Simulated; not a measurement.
C2H5NSi can be A, `N=C1C[SiH2]1`, or B, `NC#C[SiH3]`.

Isolated molecules relaxed with PBE0-D4/def2-TZVP; ΔE leaves out vibrations. CCSD(T)/CBS is the MP2 limit (def2-TZVPP, def2-QZVPP) plus CCSD(T) − MP2 in def2-TZVPP, frozen cores. Functionals use def2-TZVPP. Each species was taken in one conformer, which may not be the lowest.

Problem. Which isomer does CCSD(T)/CBS put lower? Give the gap. (Estimate.)

Solution. Computed: B, by 55.5 kJ/mol.

Problem. Give E(B) − E(A) in kJ/mol with PBE-D4, ωB97M-V, PBE0-D4, CCSD(T)/def2-TZVPP, CCSD/def2-TZVPP, B2PLYP, r2SCAN-D4. (Estimate.)

Solution. The calculation gave: PBE-D4 -33.1, ωB97M-V -49.9, PBE0-D4 -40.1, CCSD(T)/def2-TZVPP -53.3, CCSD/def2-TZVPP -58.3, B2PLYP -63.6, r2SCAN-D4 -44.9. None reverses the order clearly.

Problem. Does the order hold for the free energy at 298.15 K (harmonic terms from PBE0-D4)? (An estimate is asked.)

Solution. The calculation gave: Yes: G(B) − G(A) = -67.0 kJ/mol, for one conformer each. Modes under 60 cm⁻¹, often nearly free rotors, make the harmonic entropy too high.

Largest T1 diagnostic: 0.014.

The D4 term adds +3.7 kJ/mol with B3LYP and +1.8 kJ/mol with PBE0; it sums over pairs of atoms, weighted by their polarisabilities, and B3LYP, whose exchange is more repulsive, gets the larger term. At CCSD(T), def2-SVP lies +3.2 kJ/mol from the extrapolated value and def2-TZVPP +2.2 kJ/mol.

B3LYP here is the variant with VWN-RPA as its local correlation; programs differ in this.

Wall times of runs on species here (9 atoms): PBE-D4/def2-TZVPP single point (2 runs), 2.8 to 2.9 s each; r2SCAN-D4/def2-TZVPP single point (2 runs), 4.9 to 6 s each; MP2/def2-QZVPP single point (2 runs), 19 to 23 s each; PBE0-D4/def2-TZVP vibrational analysis (2 runs), 2 to 2.1 min each. They ran on 2 threads of Arm Neoverse V1. The hosts were shared with other jobs. The program was a development build.
